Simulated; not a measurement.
Reaction (redistribution): `C[N](C)[Sn][NH2]` + `[F][Zn][N]([SiH3])[SiH3]` → `[NH2][Sn][N]([SiH3])[SiH3]` + `C[N](C)[Zn][F]`

Gas-phase electronic energies from the program, PBE0-D4/def2-TZVP geometries. CCSD(T)/CBS adds triple-zeta CCSD(T) − MP2 to the extrapolated MP2 energy (def2 sets, frozen cores). Functionals use def2-TZVPP. B3LYP here is the variant with VWN-RPA as its local correlation; programs differ in this. Elements past krypton have def2 core potentials. For Sn outer-core shells are correlated without core-valence functions, which leaves a few kJ/mol of doubt a bond. Scalar relativity is left out up to krypton. Each species was taken in one conformer, which may not be the lowest.

Q: Is it downhill or uphill in electronic energy at CCSD(T)/CBS, and by how much? (An estimate is asked.)

A: the program gave: Uphill: ΔE = +13.5 kJ/mol.

Q: What do these levels give: BLYP-D4, PBE0-D4, B3LYP-D4, ωB97M-V, PBE-QIDH, BLYP, r2SCAN, B3LYP, r2SCAN0, CAM-B3LYP, SCS-MP2/def2-TZVPP, CCSD/CBS(def2)? (Estimate.)

A: the program gave: BLYP-D4 8.8, PBE0-D4 11.0, B3LYP-D4 10.1, ωB97M-V 10.5, PBE-QIDH 13.8, BLYP 12.8, r2SCAN 13.4, B3LYP 13.5, r2SCAN0 13.9, CAM-B3LYP 13.1, SCS-MP2/def2-TZVPP 13.8, CCSD/CBS(def2) 13.6 kJ/mol.

Largest T1 diagnostic among the species: 0.016.

In def2-TZVPP, CCSD(T) changes the Hartree–Fock value by −4.9 kJ/mol (the triples alone add −0.0 kJ/mol) and MP2 changes it by −5.7 kJ/mol. At CCSD(T), def2-SVP lies +7.3 kJ/mol from the extrapolated value and def2-TZVPP +0.5 kJ/mol.

Wall times of runs on species here (11 to 13 atoms): BLYP-D4/def2-TZVPP single point (4 runs), 1.7 to 3.2 s each; B97M-V/def2-TZVPP single point (4 runs), 6 to 16 s each; wB97M-V/def2-TZVPP single point (4 runs), 10 to 19 s each; CCSD(T)/def2-TZVPP single point (2 runs), 4.2 to 5.4 min each. They ran on 4 threads of various Arm Neoverse and Intel Xeon processors. The hosts were shared, so the times are rough. The program was a development build.
